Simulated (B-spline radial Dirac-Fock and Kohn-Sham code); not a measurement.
**Anomalous scattering factors of Lv, 5.872 keV to 78.44 keV**

These are calculated numbers from a B-spline atomic structure program; the model is the dispersion relation over Dirac-Hartree-Slater subshell photoionisation cross sections, with the Kissel-Pratt high-energy constant (isolated atom, no bound-bound lines or fine structure). The forward scattering factor is f₀ + f′ + i f″.

The run's input, task.json:

```json
{"items": [{
  "Z": 116,
  "q": 0,
  "cfg": [[1, 0, 2], [2, 0, 2], [2, 1, 6], [3, 0, 2], [3, 1, 6], [3, 2, 10], [4, 0, 2], [4, 1, 6], [4, 2, 10], [4, 3, 14], [5, 0, 2], [5, 1, 6], [5, 2, 10], [5, 3, 14], [6, 0, 2], [6, 1, 6], [6, 2, 10], [7, 0, 2], [7, 1, 4]],
  "A": 293,
  "rrms": 6.1226,
  "do": "dispersion",
  "hv": [607.1, 657.9, 658.3, 766.7, 1000.0, 1148.0, 1253.6, 1486.9, 2000.0, 2041.0, 2671.0, 2801.0, 2984.4, 4000.0, 4217.0, 4244.0, 4264.0, 4510.9, 5414.7, 5872.0, 6000.0, 6403.9, 6478.0, 6693.0, 6930.3, 8047.8, 8469.0, 9005.0, 9251.7, 12000.0, 15000.0, 17479.3, 18100.0, 20810.0, 22162.9, 24209.8, 28220.0, 30000.0, 40000.0, 45150.0, 47140.0, 49380.0, 76540.0, 78440.0]
}]}
```

Command: `python xray2_run.py task.json out`

Edges near this range: L1 43926.8 eV, L2 43056.1 eV, L3 29622.0 eV, M1 11917.2 eV, M2 11438.5 eV, M3 8162.5 eV, M4 7357.6 eV, M5 6823.8 eV.

| hν (eV) | λ (Å) | f′ (e) | f″ (e) |
| --- | --- | --- | --- |
| 5872 | 2.111 | -19.728 | 13.969 |
| 6000 | 2.066 | -20.317 | 13.553 |
| 6403.9 | 1.936 | ? | ? |
| 6478 | 1.914 | -23.937 | 12.161 |
| 6693 | 1.852 | -27.866 | 11.609 |
| 6930.3 | 1.789 | -29.132 | 22.928 |
| 8047.8 | 1.541 | -18.884 | 25.231 |
| 8469 | 1.464 | -14.944 | 27.330 |
| 9005 | 1.377 | -11.552 | 24.851 |
| 9251.7 | 1.340 | -10.566 | 23.820 |
| 12000 | 1.033 | -7.145 | 17.209 |
| 15000 | 0.8266 | -5.099 | 12.331 |
| 17479.3 | 0.7093 | -4.968 | 9.796 |
| 18100 | 0.6850 | -5.001 | 9.292 |
| 20810 | 0.5958 | -5.325 | 7.522 |
| 22162.9 | 0.5594 | -5.574 | 6.837 |
| 24209.8 | 0.5121 | -6.071 | 5.979 |
| 28220 | 0.4393 | -8.145 | 4.738 |
| 30000 | 0.4133 | -10.001 | 9.498 |
| 40000 | 0.3100 | -5.728 | 5.904 |
| 45150 | 0.2746 | -5.747 | 8.395 |
| 47140 | 0.2630 | -4.707 | 7.901 |
| 49380 | 0.2511 | -4.061 | 7.399 |
| 76540 | 0.1620 | -2.398 | 3.891 |
| 78440 | 0.1581 | -2.385 | 3.750 |

Task: What are f′ and f″ at 6403.9 eV?

Result: f′ = -23.128 and f″ = 12.362 electrons. By the optical theorem f″ corresponds to a photoabsorption cross section 2 rₑ λ f″ = 135000 b.
